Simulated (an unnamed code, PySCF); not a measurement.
Breaking the Ge1–H3 bond in GeH4Se (SMILES [GeH3][SeH]) (multiplicity 1 held, fragments rigid). Energies count from the point at 1.537 Å.
Geometry at that point (charge 0, multiplicity 1):
| atom | x (Å) | y (Å) | z (Å) |
|---|---|---|---|
| Ge | -1.0910 | 0.3986 | 0.1388 |
| Se | 1.1127 | -0.4468 | -0.1569 |
| H | -1.3102 | 1.6431 | -0.7359 |
| H | -2.0123 | -0.7439 | -0.3094 |
| H | -1.3395 | 0.7445 | 1.6154 |
| H | 1.7428 | 0.7929 | 0.3247 |

```
level                                energy at R = 4.918 Å (eV)  cost
-----------------------------------  --------------------------  ----
U-HF/LANL2DZ                                              2.826     -
R-HF/cc-pVTZ                                              7.021     -
U-HF/cc-pVTZ                                              2.913     -
U-PBE/cc-pVTZ                                             3.488     -
R-r2SCAN/cc-pVTZ                                          4.984    ×2
U-B3LYP/LANL2DZ                                           3.617     -
R-B3LYP/cc-pVTZ                                           5.066  ×0.9
U-B3LYP/cc-pVTZ                                           3.619     -
R-wB97X-V/cc-pVTZ                                         6.474    ×2
U-wB97X-V/cc-pVTZ                                         3.769     -
R-MP2/cc-pVTZ                                             4.994     -
U-MP2/cc-pVTZ                                             3.591     -
R-SCS-MP2/cc-pVTZ                                         4.668     -
U-SCS-MP2/cc-pVTZ                                         3.712     -
R-CCSD(T)/cc-pVTZ                                         3.168    ×5
U-CCSD(T)/cc-pVTZ                                         3.685     -
CASSCF(2,2)/cc-pVTZ                                       3.355     -
SC-NEVPT2 on CASSCF(2,2)/cc-pVTZ                          3.550     -
FIC-MRCISD on CASSCF(2,2)/cc-pVTZ                         3.670     -
FIC-MRCISD+Q on CASSCF(2,2)/cc-pVTZ                       3.705     -
```

The rows run from 2.826 (U-HF/LANL2DZ) to 7.021 eV (R-HF/cc-pVTZ). In cc-pVTZ the value moves R-HF 7.021, R-MP2 4.994, R-CCSD(T) 3.168, a shift of -3.853 from R-HF to R-CCSD(T). At this stretch R-CCSD(T) falls below U-CCSD(T) (3.685) and FIC-MRCISD+Q (3.705): its 3.168 eV is a failure of coupled cluster on a closed-shell reference, whose curve turns over as the bond breaks, and is not the bond's true energy. The 3 U-functionals in cc-pVTZ without D3 or D4 span 0.281, from U-PBE to U-wB97X-V.

R- and RO- levels are restricted; in cc, def2 and unpolarised 6-31G sets they are followed outwards from rest. Unrestricted levels (U-) break spin symmetry where that is lower. Active spaces are followed from a long bond inwards. Curves can end on different states.

Frozen-core correlation. Filled d and f shells under p-block atoms count as core. Rows in LANL2DZ carry no dispersion term and start afresh at each structure. LANL2DZ brings its own core potentials from Na on.

Doubts at one or more of the structures used: a spin-contaminated determinant (U-HF/LANL2DZ, U-HF/cc-pVTZ, U-PBE/cc-pVTZ, U-B3LYP/LANL2DZ, U-B3LYP/cc-pVTZ, U-wB97X-V/cc-pVTZ, U-MP2/cc-pVTZ, U-SCS-MP2/cc-pVTZ, U-CCSD(T)/cc-pVTZ); a restricted determinant that unrestricted orbitals would lower (R-HF/cc-pVTZ, R-r2SCAN/cc-pVTZ, R-B3LYP/cc-pVTZ, R-wB97X-V/cc-pVTZ, R-MP2/cc-pVTZ, R-SCS-MP2/cc-pVTZ, R-CCSD(T)/cc-pVTZ); other coupled-cluster roots lie near (R-CCSD(T)/cc-pVTZ); T1 above 0.05 (R-CCSD(T)/cc-pVTZ).

Run with the unnamed code (Gaussian orbitals); PySCF for LANL2DZ rows.

Costs are rough ratios of core time to R-PBE/cc-pVTZ (about 5 s over the structures, on one shared machine); a dash marks a level with no comparable run of its own.

The unnamed code is a first-principles code.
